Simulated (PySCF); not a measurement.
Q: What does the PBE0-D3(BJ)/def2-SVP structure of 3-chloropyridine, `Clc1cccnc1` look like in three dimensions?

A: 
Z-matrix in Å and degrees, rows numbered from 1:
```
Cl
C   1  1.7270
C   2  1.3922  1  120.60
C   3  1.3916  2  117.80  1   179.99
C   4  1.3946  3  118.69  2    -0.00
N   5  1.3303  4  123.21  3     0.01
C   6  1.3264  5  118.52  4    -0.02
H   3  1.0917  2  120.33  1    -0.02
H   4  1.0921  3  120.71  2  -180.00
H   5  1.0956  4  120.26  3  -179.99
H   7  1.0955  2  119.69  1     0.01
```

The 6-membered ring C2–C3–C4–C5–N6–C7 has internal angles of 117.8° to 123.2°; it is planar, 0.00 Å rms from its mean plane, widest ring torsion 0°. The 7 heavy atoms lie in one plane (0.000 Å rms).

Computed with PBE0-D3(BJ)/def2-SVP geometry optimisation, gas phase in PySCF 2.14.0.

Point group: Cs (tolerance 0.08 Å). Not checked by PBE0-D3(BJ)/def2-SVP frequencies.

Time: 31 s; peak memory 0.63 GiB. Hardware: an Intel Xeon Platinum 8259CL at 2.50 GHz with one thread (shared host). This is the geometry optimisation.
